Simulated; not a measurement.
Valence configurations of Hs II (all share [Rn]). Method: scalar-relativistic Kohn-Sham, r2SCAN, spin-polarised, spherical densities, finite nucleus; open shells are filled with parallel spins first (spin-orbit coupling, left out, can overturn this in heavy ions); meta-GGA in the generalised Kohn-Sham scheme; Fermi nuclear charge, rms radius 5.97 fm (estimated from 0.836 A^(1/3) + 0.57 fm); computed with a radial shooting solver on a logarithmic mesh with Libxc functionals. Order these by energy: 5f14 6d4 7s2 7p1; 5f14 6d5 7s2; 5f14 6d6 7s1; 5f14 6d3 7s2 7p2; 5f14 6d5 7p2; 5f13 6d5 7s2 7p1; 5f11 6d8 7s2; 5f13 6d6 7s2; 5f12.5 6d6.5 7s2; 5f12 6d5 7s2 7p2.

Answer. From the lowest, in eV above it: 5f14 6d5 7s2 0.000; 5f14 6d6 7s1 2.071; 5f14 6d4 7s2 7p1 9.091; 5f14 6d5 7p2 15.772; 5f14 6d3 7s2 7p2 19.255; 5f13 6d6 7s2 43.443; 5f13 6d5 7s2 7p1 49.867; 5f12.5 6d6.5 7s2 66.632; 5f12 6d5 7s2 7p2 107.63; 5f11 6d8 7s2 142.10. NIST lists [Rn] 5f14 6d5 7s2 as the ground configuration; this level of theory agrees among the configurations tried. The energies are those of spherical high-spin densities, not of single terms.

Time and hardware: 10 timed runs behind this took 0.41 to 0.48 s of wall time each (median 0.44 s), on one thread (processor not recorded).
